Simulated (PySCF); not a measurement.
Computed structure and properties of Nd(CN)3

System: Nd(CN)3 (singlet in the valence; each metal's 4f electrons, 3 of them, lie in its core potential, out of spins and levels); start: template (D3h). Method: PySCF 2.14.0, RKS PBE0, Nd lcecp-1-SVP with ECP49, C def2-SVP, N def2-SVP; non-relativistic Hamiltonian with scalar-relativistic core potentials where named; density fitting; no spin-orbit coupling.

Input of the relaxation:

```python
mol = gto.M(atom='''
Nd    -0.00000    -0.00000     0.00000
C      2.51036     0.00004    -0.00000
N      3.68039     0.00005    -0.00000
C     -1.25521     2.17402     0.00000
N     -1.84024     3.18728     0.00000
C     -1.25515    -2.17405    -0.00000
N     -1.84015    -3.18734    -0.00000''',
    basis={'Nd': 'lcecp-1-SVP', 'C': 'def2-SVP', 'N': 'def2-SVP'},
    ecp={'Nd': 'lcecp-1-SVP'},
    charge=0, spin=0)
mf = dft.RKS(mol, xc='PBE0')
mf.grids.atom_grid = (50, 194)  # f atoms: unpruned, at least (60, 302)
mf = mf.density_fit()  # fitting sets: Nd AutoAux, C def2-universal-JKFIT, N def2-universal-JKFIT
mf.conv_tol = 1e-08; mf.max_cycle = 55
mf.kernel(dm0)  # dm0: converged density of the start geometry
# quasi-Newton relaxation in Cartesian coordinates to a largest gradient under 0.00045 Eh/bohr, steps kept in the point group
```

Run from Python with OMP_NUM_THREADS=2; the lines above give its settings. Where DIIS fails, smearing, a level shift and second-order steps follow.
It took 23 s on 2 threads of Arm Neoverse V2 (shared host), from the converged density of the start.

Course of the relaxation:

```
step  energy above end (eV)  largest force component within the symmetry (eV/Å)
   0                 0.1542                                               0.549
   1                 0.0533                                               0.643
   2                 0.0079                                               0.801
   3                 0.0014                                               0.333
   4                 0.0000                                               0.022
   5                 0.0000                                               0.004
```

Relaxed geometry (D3h):

```xyz
7

Nd    0.0000    0.0000    0.0000
C     2.4092    0.0000    0.0000
N     3.5761    0.0001    0.0000
C    -1.2046    2.0864    0.0000
N    -1.7881    3.0970    0.0000
C    -1.2046   -2.0864    0.0000
N    -1.7880   -3.0970    0.0000
```

```csv
contact,Å
Nd1–C2 (CN),2.409
Nd1–C4 (CN),2.409
Nd1–C6 (CN),2.409
```

On the finer grid (75, 302):

| Quantity | Value |
| --- | --- |
| HOMO | -9.69 eV |
| LUMO | -3.75 eV |
| Dipole about the centre of mass | 0.00 D |
| Set of Mulliken populations of Nd1 outside the core potential | s 2.23, p 6.17, d 1.13, f 0.04 |
| D3(BJ) dispersion energy (not in the energies) | -0.157 eV |

| atom | Mulliken (e) | Löwdin (e) | spin (e) |
| --- | --- | --- | --- |
| Nd1 | 1.42 | 0.89 | 0.00 |
| C2 | -0.39 | -0.27 | 0.00 |
| N3 | -0.08 | -0.02 | 0.00 |
| C4 | -0.39 | -0.27 | 0.00 |
| N5 | -0.08 | -0.02 | 0.00 |
| C6 | -0.39 | -0.27 | 0.00 |
| N7 | -0.08 | -0.02 | 0.00 |

The 4f levels lie in the core potential and are missing. Their spin isn't counted.

On the grid (50, 194), as all that follows. Harmonic modes: 1 unstable but soft, so probably a saddle point, though modes this soft are near the noise (counted below −25 cm⁻¹); lowest -34 cm⁻¹ (negative: unstable), highest 2281 cm⁻¹, zero-point energy 0.554 eV.

Taking off one CN (charge -1, singlet; the rest: singlet) in vacuum, both parts rigid, costs 8.61 eV; the small basis without counterpoise inflates it. Most of it is the attraction of opposite charges; other ways to part are cheaper, and one spin state was tried for the rest.

Rigid scan of CN along the line from its metal:

(distance to C2 (Å), energy (eV)): (2.11, 0.653), (2.21, 0.257), (2.31, 0.057), (2.41, 0.000), (2.51, 0.045), (2.61, 0.162), (2.81, 0.529), (3.11, 1.215), (3.51, 2.124), (4.01, 3.071)

One start shape was tried, so this needn't be the lowest isomer.

An lcecp potential fixes the number of 4f electrons, so in runs with it no electron can move into or out of that shell.
